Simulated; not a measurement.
Consider the isomerisation: `B[SiH2]CCl` → `CB([SiH3])Cl`.

Gas-phase electronic energies from the program, PBE0-D4/def2-TZVP geometries. CCSD(T)/CBS adds triple-zeta CCSD(T) − MP2 to the extrapolated MP2 energy (def2 sets, frozen cores). Functionals use def2-TZVPP. HSE06 is defined as in plane-wave codes. One conformer a species, not always the lowest. Close contacts that the SMILES don't draw, and that count in the energies: Cl···B 2.22 Å in `B[SiH2]CCl`.

| level | ΔE (kJ/mol) |
| --- | --- |
| LDA (SPW92) | -178.7 |
| revPBE-D4 | -180.7 |
| CAM-B3LYP-D4 | -196.7 |
| B2PLYP | -195.9 |
| HSE06 | -189.2 |
| HF/def2-SVP | -232.3 |
| HF/def2-TZVPP | -217.4 |
| HF/def2-QZVPP | -216.9 |

**Question.** What does CCSD(T)/CBS give? (An estimate is asked.)

**Answer.** Computed: -189.6 kJ/mol. The listed levels differ from it by 10.9, 8.9, -7.1, -6.3, 0.4, -42.7, -27.8, -27.3 kJ/mol.

Largest T1 diagnostic among the species: 0.012.

From PBE to PBE0 (25 % exact exchange), in def2-TZVPP and without D4, ΔE moves by −3.7 kJ/mol. In def2-TZVPP, CCSD(T) changes the Hartree–Fock value by +26.0 kJ/mol (the triples alone add +4.7 kJ/mol) and MP2 changes it by +25.8 kJ/mol. The D4 term adds +3.9 kJ/mol with B3LYP and +1.7 kJ/mol with PBE0; it sums over pairs of atoms, weighted by their polarisabilities, and B3LYP, whose exchange is more repulsive, gets the larger term.

B3LYP here is the variant with VWN-RPA as its local correlation; programs differ in this.

CCSD(T)/CBS has its own doubt, a few kJ/mol and more with outer-core shells, so smaller differences from it don't rank the levels.

Wall-clock times of runs on species here (10 atoms): revPBE-D4/def2-TZVPP single point (2 runs), 2.9 to 4.1 s each; PBE0-D4/def2-TZVPP single point (2 runs), 4.1 to 6.5 s each; MP2/def2-QZVPP single point (2 runs), 30 to 53 s each; PBE0-D4/def2-TZVP vibrational analysis (2 runs), 2.9 to 7.9 min each. They ran on 2 threads of Arm Neoverse V2 (where recorded). Some hosts were shared, and the program was a development build.
